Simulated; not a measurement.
A set of 12 reactions (group exchange), with CCSD(T)/CBS values in kJ/mol:

| reaction | ΔE |
| --- | --- |
| `CB(F)C=O` + `FC(F)[SiH3]` → `O=CC(F)(F)[SiH3]` + `CBF` | 3.6 |
| `[F][Al]([F])[I]` + `C=C/C=C/C` → `C=[CH][Al]([F])[F]` + `C/C=C/I` | 166.8 |
| `[Cl][GeH2][GeH3]` + `C=S` → `S=[CH][GeH3]` + `[Cl][GeH3]` | 44.8 |
| `[SiH3]C[SiH2]C=S` + `C=CC` → `C/C=C\C[SiH3]` + `[SiH3]C=S` | 50.2 |
| `B[Se]CC` + `[CH3][AlH][CH2]F` → `B[Se][AlH][CH3]` + `CCCF` | -167.1 |
| `C[S][SbH2]` + `F[SiH3]` → `F[SiH2][SbH2]` + CH₃SH | 14.9 |
| `[SiH3][NH][SnH2][SiH3]` + `CCl` → `[SiH3][SnH2][CH2]Cl` + `N[SiH3]` | 30.3 |
| `C=C(C)C` + `B[Te]C` → `CB[Te]C` + `C=CC` | -31.3 |
| `C[SiH](Cl)Cl` + `O[SiH2]F` → `O[SiH](F)[SiH](Cl)Cl` + CH₄ | 21.3 |
| `OBOCO` + CH₄ → `CCOBO` + H₂O | -23.6 |
| `NC[SiH2]Cl` + `O/C=C(\O)F` → `O/C=C(\O)[SiH2]Cl` + `NCF` | -55.1 |
| `[OH][Al]([F])[SiH3]` + `C=C` → `C=[CH][Al]([F])[SiH3]` + H₂O | 131.9 |

Computed with an electronic-structure code on PBE0-D4/def2-TZVP structures; ΔE is electronic, products minus reactants. CCSD(T)/CBS adds triple-zeta CCSD(T) − MP2 to the extrapolated MP2 energy (def2 sets, frozen cores). This one scheme is used for every species. Double bonds are as drawn, so ΔE can hold a change between cis and trans. DFT in def2-TZVPP. B3LYP here is the variant with VWN-RPA as its local correlation; programs differ in this. Elements past krypton have def2 core potentials. For Ge, I, Sb, Se, Sn, Te outer-core shells are correlated without core-valence functions, which leaves a few kJ/mol of doubt a bond. Scalar relativity is left out up to krypton. Each species was taken in one conformer, which may not be the lowest. Close contacts that the SMILES don't draw, and that count in the energies: H···Al 1.94 Å in `B[Se][AlH][CH3]`.

(1) Give the mean, mean absolute and largest difference (level minus CCSD(T)/CBS, kJ/mol) for: PBE-D4, r2SCAN-D4, PBE0-D4, B2PLYP, PBE, r2SCAN, B3LYP, HF/def2-TZVPP, MP2/def2-TZVPP, CCSD/def2-TZVPP, MP2/def2-QZVPP, SCS-MP2/def2-QZVPP, MP2/CBS(def2), CCSD/CBS(def2). (An estimate is asked.)

The largest T1 diagnostic in the set is 0.016, for `C=S` (customary mark 0.02).

CCSD(T)/CBS is a level of theory with its own doubt, and the functionals carry their triple-zeta basis error, so these figures describe this set and don't rank the functionals.

## Answers

(1) The calculation gave: 
```json
{"level": "PBE-D4", "mean": "-2.0", "mean absolute": "5.4", "largest": "-19.4"}
{"level": "r2SCAN-D4", "mean": "0.4", "mean absolute": "4.0", "largest": "11.5"}
{"level": "PBE0-D4", "mean": "-0.8", "mean absolute": "4.8", "largest": "-11.8"}
{"level": "B2PLYP", "mean": "2.1", "mean absolute": "3.1", "largest": "10.4"}
{"level": "PBE", "mean": "-1.4", "mean absolute": "5.4", "largest": "-15.2"}
{"level": "r2SCAN", "mean": "0.6", "mean absolute": "4.1", "largest": "12.1"}
{"level": "B3LYP", "mean": "2.7", "mean absolute": "5.2", "largest": "18.1"}
{"level": "HF/def2-TZVPP", "mean": "6.8", "mean absolute": "8.0", "largest": "15.9"}
{"level": "MP2/def2-TZVPP", "mean": "0.7", "mean absolute": "2.4", "largest": "7.9"}
{"level": "CCSD/def2-TZVPP", "mean": "1.7", "mean absolute": "2.8", "largest": "5.4"}
{"level": "MP2/def2-QZVPP", "mean": "0.4", "mean absolute": "2.5", "largest": "7.0"}
{"level": "SCS-MP2/def2-QZVPP", "mean": "1.6", "mean absolute": "3.1", "largest": "7.2"}
{"level": "MP2/CBS(def2)", "mean": "0.1", "mean absolute": "3.0", "largest": "5.9"}
{"level": "CCSD/CBS(def2)", "mean": "1.0", "mean absolute": "1.4", "largest": "2.7"}
```

Wall-clock times of runs on species here (3 to 15 atoms): PBE-D4/def2-TZVPP single point (45 runs), 0.25 to 4 s each on 2 to 4 threads; PBE0-D4/def2-TZVPP single point (45 runs), 0.2 to 6 s each on 2 to 4 threads; CCSD(T)/def2-QZVPP single point (10 runs), 1.4 to 49 s each on 2 to 4 threads, plus one NVIDIA H100 GPU for 3 of the runs; MP2/def2-QZVPP single point (35 runs), 6 to 43 s each on 2 to 4 threads; CCSD(T)/def2-TZVPP single point (45 runs), 0.3 s to 6.8 min each on 2 to 4 threads, plus one NVIDIA H100 GPU for one of the runs; PBE0-D4/def2-TZVP vibrational analysis (33 runs), 0.8 s to 4.1 min each on 2 to 4 threads. They ran on various AMD EPYC, Arm Neoverse and Intel Xeon processors (where recorded). Some hosts and some GPUs were shared with other jobs. The program was a development build.
